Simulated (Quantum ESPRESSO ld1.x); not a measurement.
Input file for ld1.x (Quantum ESPRESSO 7.5):

```
 &input
    atom='Cf',
    iswitch=1,
    rel=1,
    lsd=1,
    dft='SLA-VWN',
    config='[Rn] 5f10 7s1 6d0 7p0',
    verbosity='high',
    prefix='ld1',
    max_out_wfc=37,
    file_charge='ld1.rho',
 /
```

Command: `OMP_NUM_THREADS=1 ld1.x < ld1.in > ld1.out`

It prints (banner and zero overlaps left out):

```
     Program LD1 v.7.5 starts

     --------------------------- All-electron run ----------------------------

     scalar relativistic calculation

     atomic number is 98.00
     dft =SLA-VWN   lsd =1 sic =0 latt =0  beta=0.20 tr2=1.0E-14
     Exchange-correlation= SLA-VWN
                           (   1   2   0   0   0   0   0)
     mesh =2149 r(mesh) =  99.38811 a.u. xmin = -8.00 dx = 0.00800
     1 Ry =  13.60569312 eV, c = 137.03599908

     n l     nl                  e(Ry)          e(Ha)          e(eV)
     1 0     1S 1( 1.00)   -9976.966076402   -4988.483038201-135743.5387340
     2 0     2S 1( 1.00)   -1912.423637666    -956.211818833 -26019.8491352
     2 1     2P 1( 3.00)   -1548.471414544    -774.235707272 -21068.0268760
     3 0     3S 1( 1.00)    -492.742858504    -246.371429252  -6704.1081213
     3 1     3P 1( 3.00)    -393.327216101    -196.663608051  -5351.4893992
     4 0     4S 1( 1.00)    -130.320785731     -65.160392865  -1773.1046182
     4 1     4P 1( 3.00)     -97.969722654     -48.984861327  -1332.9459818
     3 2     3D 1( 5.00)    -315.958806473    -157.979403237  -4298.8385604
     5 0     5S 1( 1.00)     -30.130020574     -15.065010287   -409.9398137
     5 1     5P 1( 3.00)     -19.814524142      -9.907262071   -269.5903349
     4 2     4D 1( 5.00)     -68.542163101     -34.271081550   -932.5636371
     6 0     6S 1( 1.00)      -4.714659372      -2.357329686    -64.1462086
     5 2     5D 1( 5.00)      -9.850928097      -4.925464048   -134.0287047
     4 3     4F 1( 7.00)     -38.383218550     -19.191609275   -522.2302927
     6 1     6P 1( 3.00)      -2.330284155      -1.165142078    -31.7051311
     5 3     5F 1( 7.00)      -0.867281658      -0.433640829    -11.7999681
     7 0     7S 1( 1.00)      -0.737156833      -0.368578417    -10.0295297
     6 2     6D 1( 0.00)      -0.523851485      -0.261925742     -7.1273625
     7 1     7P 1( 0.00)      -0.402970384      -0.201485192     -5.4826914
     1 0     1S 2( 1.00)   -9976.965440960   -4988.482720480-135743.5300884
     2 0     2S 2( 1.00)   -1912.421021185    -956.210510592 -26019.8135362
     2 1     2P 2( 3.00)   -1548.468924612    -774.234462306 -21067.9929988
     3 0     3S 2( 1.00)    -492.706474026    -246.353237013  -6703.6130853
     3 1     3P 2( 3.00)    -393.289122870    -196.644561435  -5350.9711144
     4 0     4S 2( 1.00)    -130.293556848     -65.146778424  -1772.7341504
     4 1     4P 2( 3.00)     -97.944380916     -48.972190458  -1332.6011899
     3 2     3D 2( 5.00)    -315.927696229    -157.963848115  -4298.4152839
     5 0     5S 2( 1.00)     -30.015142285     -15.007571142   -408.3768150
     5 1     5P 2( 3.00)     -19.672342577      -9.836171288   -267.6558561
     4 2     4D 2( 5.00)     -68.514249916     -34.257124958   -932.1838589
     6 0     6S 2( 1.00)      -4.567125740      -2.283562870    -62.1389113
     5 2     5D 2( 5.00)      -9.687869119      -4.843934559   -131.8101742
     4 3     4F 2( 7.00)     -38.344678256     -19.172339128   -521.7059253
     6 1     6P 2( 3.00)      -2.217185270      -1.108592635    -30.1663424
     5 3     5F 2( 3.00)      -0.710523586      -0.355261793     -9.6671659
     7 0     7S 2( 0.00)      -0.667120354      -0.333560177     -9.0766348
     6 2     6D 2( 0.00)      -0.450626504      -0.225313252     -6.1310859
     7 1     7P 2( 0.00)      -0.356148785      -0.178074392     -4.8456511

     final scf error:  5.3E-15 reached in  35 iterations

     Etot =  -65859.226836 Ry,  -32929.613418 Ha, -896060.429649 eV
     Total magnetization:    5.00 Bohr mag.

     Ekin =   79969.039876 Ry,   39984.519938 Ha, 1088034.215894 eV
     Encl = -169043.086336 Ry,  -84521.543168 Ha,-2299948.357247 eV
     Eh   =   24243.730307 Ry,   12121.865153 Ha,  329852.754713 eV
     Exc  =   -1028.910683 Ry,    -514.455342 Ha,  -13999.043009 eV
```

Run on one thread of a shared host, so times are rough (Intel(R) Xeon(R) Processor @ 2.60GHz): 1.2 s of CPU time, 1.3 s wall, 35 iterations on 2149 mesh points.
